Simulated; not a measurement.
`C[S][Zn][S]C` + HCl → `C[S][Zn][Cl]` + CH₃SH at 500 K and 1 bar (ligand exchange at a Zn–S bond).

Computed with an electronic-structure code on PBE0-D4/def2-TZVP structures; ΔE is electronic, products minus reactants. CCSD(T)/CBS is the MP2 limit (def2-TZVPP, def2-QZVPP) plus CCSD(T) − MP2 in def2-TZVPP, frozen cores. This one scheme is used for every species. Scalar relativity is left out up to krypton. Each species was taken in one conformer, which may not be the lowest.

| species | CCSD(T)/CBS energy (Eh) | H − E (kJ/mol) | S (J/(mol·K)) |
| --- | --- | --- | --- |
| `C[S][Zn][S]C` | -2653.70584 | 258.0 | 473.7 |
| HCl | -460.38127 | 32.5 | 201.9 |
| `C[S][Zn][Cl]` | -2675.87800 | 144.2 | 398.2 |
| CH₃SH | -438.22835 | 145.1 | 283.7 |

H − E and S are ideal-gas, rigid-rotor, harmonic terms from PBE0-D4/def2-TZVP, for one conformer and one mirror image of each species. 1 Eh = 2625.50 kJ/mol, R = 8.31446 J/(mol·K).

Problem. By hand: ΔE, ΔH, ΔS and ΔG.

Solution. ΔE = (-2675.87800) + (-438.22835) − (-2653.70584) − (-460.38127) = -0.01924 Eh = -50.5 kJ/mol. Δ(H − E) = 144.2 + 145.1 − 258.0 − 32.5 = -1.2, so ΔH = -51.7 kJ/mol. ΔS = 398.2 + 283.7 − 473.7 − 201.9 = 6.3 J/(mol·K). ΔG = -51.7 − 500 × (6.3)/1000 = -54.9 kJ/mol.

Problem. By hand: the equilibrium constant, and the temperature at which ΔG would vanish if ΔH and ΔS stayed fixed.

Solution. log₁₀ K = −ΔG/(RT ln 10) = 5.7. ΔH and −TΔS have one sign here, so there is no such temperature.

The number of gas molecules stays the same, so ΔS is small and ΔH decides. A doubt of 5 kJ/mol in ΔE shifts log₁₀ K by 0.5 here. Other conformers and mirror images would add mixing entropy, several J/(mol·K) or more a flexible species. Modes under 60 cm⁻¹, often nearly free rotors, make the harmonic entropy too high. These are equilibria of isolated gas molecules and say nothing of rates. Largest T1 diagnostic: 0.013 (customary marks: 0.02 for closed shells, 0.045 for open ones).

ΔS is within the doubt of such terms, so its sign, and with it that verdict, could turn.

Wall-clock times of runs on species here (2 to 11 atoms): CCSD(T)/def2-TZVPP single point (2 runs), 0.25 to 1.4 s each on 2 to 4 threads; PBE0-D4/def2-TZVPP single point (4 runs), 0.2 to 8.5 s each on 2 to 4 threads, plus one NVIDIA H100 GPU for one of the runs; PBE0-D4/def2-TZVP relaxation (4 runs), 0.65 to 57 s each on 2 to 4 threads, plus one NVIDIA H100 GPU for one of the runs; PBE0-D4/def2-TZVP vibrational analysis (4 runs), 1.5 to 90 s each on 2 to 4 threads, plus one NVIDIA H100 GPU for one of the runs. They ran on AMD EPYC 7R13 or Intel Xeon 6975P-C (where recorded). Some hosts and some GPUs were shared with other jobs. The program was a development build.
